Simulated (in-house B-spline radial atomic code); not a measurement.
Checks on a self-consistent run for Rf3+, [Xe] 4f14 5d9 5f14 6s2 6p6 7s1 11p1. Computed with a B-spline radial code for spherical atoms: Dirac-Hartree-Fock, average of configuration, Fermi nucleus of rms radius 5.95324 fm.

```
orbital        q       ε (Eh)      <1/r>         <r²>  small-component weight
  1s1/2        2  -5810.93384    155.764  0.000181324                 0.17074
  2s1/2        2  -1149.52013    40.6549   0.00261104                0.041341
  2p1/2        2  -1113.03658    40.7547     0.001741                0.041657
  2p3/2        4   -848.51782     26.299   0.00289071                0.033145
  3s1/2        2   -306.14485      14.52    0.0170266                0.014434
  3p1/2        2   -289.29024    14.4523    0.0150845                0.014432
  3p3/2        4   -225.90638    10.6204    0.0210492                0.011936
  3d3/2        4   -200.07128    10.5011    0.0155891                0.011791
  3d5/2        6   -188.37099     9.8407    0.0171365                0.011219
  4s1/2        2    -86.68461    6.20362    0.0771593               0.0054596
  4p1/2        2    -78.71593    6.10021     0.075779               0.0053667
  4p3/2        4    -61.02309    4.82454     0.100035               0.0044628
  4d3/2        4    -48.58950    4.64202    0.0968163               0.0042173
  4d5/2        6    -45.51135     4.4084     0.104133               0.0040035
  5s1/2        2    -22.59018     2.8069     0.312711               0.0019079
  5p1/2        2    -19.12902    2.69591     0.330975               0.0018032
  5p3/2        4    -14.41527     2.2144     0.434481               0.0014572
  4f5/2        6    -29.16707    4.17482    0.0919204               0.0036444
  4f7/2        8    -28.30268    4.08756    0.0951984               0.0035557
  5d3/2      3.6     -9.36538    1.99994     0.515082               0.0012326
  5d5/2      5.4     -8.65540    1.90596     0.556095               0.0011531
  5f5/2        6     -2.77019    1.47287      0.92212              0.00072704
  5f7/2        8     -2.64692    1.43319     0.972284               0.0006943
  6s1/2        2     -4.97980     1.2027      1.43775              0.00050237
  6p1/2        2     -3.76371    1.10169      1.68611              0.00043293
  6p3/2        4     -2.85548     0.8921      2.36353              0.00030547
  7s1/2        1     -1.45157   0.493139       7.4119              0.00010238
 11p1/2  0.33333     -0.16310  0.0751997       370.21               6.564e-06
 11p3/2  0.66667     -0.15519   0.071232      409.312               6.075e-06
```

Electron-electron repulsion V_ee = 13383.7510 hartree.

Q: What total energy follows from the eigenvalues?

A: The eigenvalues count the repulsion twice, so E = Σqε - V_ee = -25299.671 - 13383.751 = -38683.422 hartree; the run printed -38683.422.

Q: Does the Dirac virial theorem hold?

A: For a point nucleus E = -2c²Σq·w, with w the small-component weight. Here Σq·w = 1.0278 and c = 137.0360, so the ratio E/(-2c²Σq·w) is 1.002158; the finite nucleus accounts for the departure from 1.

Q: What diamagnetic shielding (Lamb formula) and susceptibility (Langevin formula) do the radii give?

A: σ = (α²/3)Σq<1/r> = 994.094/(3·137.036²) = 17646 ppm, and χ = -0.79199×10⁻⁶·Σq<r²> = -351.6×10⁻⁶ cm³/mol with Σq<r²> = 443.95 bohr². Both are non-relativistic formulas without the paramagnetism of open shells; for so heavy an element the full relativistic shielding is larger by tens of per cent and can be twice as large.

The run behind this took 4 s (wall time) on one thread (processor not recorded).
